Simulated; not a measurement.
Input:
A basis named .json is the Basis Set Exchange file of that set.

Input:
```yaml
crystal:
  periodic: [false, false, false]
  atoms:
    - {symbol: Cs, position_ang: [-0.00000000, -0.00000000, -0.98648077]}
    - {symbol: Cl, position_ang: [0.00000000, 0.00000000, 3.19155545]}
basis:
  gaussian:
    orbitals: def2-QZVPPD.json
total_charge: 1
magnetization: {spin_polarized: true, initial_magnetization: 1}
correlation: {method: ccsd_t, electrons: outside_noble_gas}
```

**Question.** What final total energy does it print?

**Answer.** -479.42554 Eh (CCSD(T)/def2-QZVPPD). The basis has 141 functions.
